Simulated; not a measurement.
The sulfur ion S4+, 12 electrons, occupied as [He] 2s2 2p5.5 3s2 3d0.5 (fractional occupations, a model configuration).

Calculated with a radial shooting solver on a logarithmic mesh with Libxc functionals: Dirac Kohn-Sham, PBE, spin-unpolarised, spherical densities, point nucleus; open shells are shared between the two j in proportion to 2j + 1.

Energy parts (eV):
part                      energy
total                 -10650.959
kinetic                10702.065
electron-nucleus      -24588.198
Hartree                 3870.062
exchange-correlation    -634.888

Orbitals (lengths in bohr, moments of r in powers of bohr; r(max) is where P^2 peaks; r(90%) holds 90 % of the orbital's charge):
orbital     occ.  eigenvalue (eV)  r(90%)   r(max)   <1/r>
1s1/2          2        -2488.330   0.173  0.06329   15.67
2s1/2          2        -283.7515   0.737   0.3849   3.118
2p1/2    1.83333        -230.6621   0.714   0.3201   3.031
2p3/2    3.66667        -229.3386   0.717   0.3218   3.011
3s1/2          2         -68.9992    2.10    1.277  0.9752
3p1/2          0         -56.3942    2.28    1.341  0.8945
3p3/2          0         -56.2290    2.28    1.345  0.8912
3d3/2        0.2         -38.5523    2.62    1.396  0.7203
3d5/2        0.3         -38.5395    2.62    1.396  0.7198
4s1/2          0         -28.3627    4.39    2.985  0.4494

The highest occupied level is 3d5/2 at -38.540 eV. The configuration is held as typed, so some empty levels lie below it. Summed over all electrons, <r^2> = 8.141 bohr^2, which gives a Langevin (diamagnetic) susceptibility term of -6.45 x 10^-6 cm^3/mol.

Cost: the calculation behind this took 0.08 s of wall time on one thread (processor not recorded).
